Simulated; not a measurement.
Saddle point of C2H7AlBrF, closed shell (C₂H₆AlF ([CH3][Al]([CH3])[F]) + HBr → CH₃AlBrF ([CH3][Al]([F])[Br]) + CH₄; bonds formed: C2–H5; dative contacts that become bonds: Al1–Br6; bonds broken: Al1–C2, H5–Br6), PBE0-D4/def2-TZVP structure:

```
12
angstrom
Al -0.3969 0.5046 0.2212
C 1.4577 -0.1036 0.7125
C -1.0622 0.2094 -1.5735
F -0.8835 1.8146 1.1102
H 0.1402 -1.0058 1.4224
Br -1.2740 -1.5462 1.7029
H 1.8537 -0.8716 0.0446
H 1.8044 -0.3097 1.7300
H 1.9574 0.8435 0.4536
H -2.1439 0.3618 -1.6201
H -0.6039 0.9069 -2.2815
H -0.8490 -0.8040 -1.9224
```

Energies are electronic, without zero-point energy. Barriers and step energies count from the start structure reached by relaxing down the imaginary mode; all methods use the PBE0-D4 structures, on which another method's saddle can fall below an end. Program: an electronic-structure code. Basis: def2-TZVPP, with def2-QZVPP for the basis limit. Cores are frozen in the correlated methods. Filled d shells of the heavier atoms are correlated. The def2 sets are not built for correlating such inner shells, so the correlated values are less sure here. B3LYP uses VWN-RPA correlation. Extrapolation: Hartree–Fock as exp(−7.88 √X), correlation as X^−2.97.

```
      method  barrier (kJ/mol)  step energy (kJ/mol)
       SPW92               4.4                -138.7
      PBE-D4                 ?                -146.8
     BLYP-D4              28.4                -149.3
   r2SCAN-D4              20.9                -156.1
      B97M-V              36.9                -154.7
     PBE0-D4              25.9                -152.8
    B3LYP-D4              34.6                -154.0
  r2SCAN0-D4              27.9                -159.0
    BHLYP-D4              45.7                -161.2
CAM-B3LYP-D4                 ?                -152.8
     wB97X-V              41.3                -153.3
     wB97M-V              40.4                -152.0
      B2PLYP              38.1                -156.0
    PBE-QIDH              33.0                -157.4
  RPA on PBE              43.4                -145.8
          HF              72.0                -174.9
         MP2                 ?                -156.5
        CCSD              47.1                -154.4
     CCSD(T)              40.9                -152.4
```

Task: Fill in the withheld barriers. (To be estimated.)

Result: By the calculation: PBE-D4 17.4; MP2 34.7; CAM-B3LYP-D4 40.5 kJ/mol. Each is the energy of the saddle less that of the start structure, by the same method.

For comparison, the barrier by CCSD(T) at an estimated basis limit (MP2 extrapolated from triple and quadruple zeta, plus CCSD(T) − MP2 in triple zeta) is 40.0 kJ/mol.

No T1 diagnostic of these runs exceeds 0.010.

Labels in which every atom is bracketed show which atoms are joined, not bond orders.

For scale, one of the runs: CCSD(T)/def2-TZVPP, 281 basis functions, launched by `dft run in.yaml --threads 8 --pin off --events-out ev --progress --plain --max-ram 19148MiB`. Hardware: 8 CPU threads of an Arm Neoverse V1, shared host. Wall time 4.2 min; peak host memory 8.3 GiB.
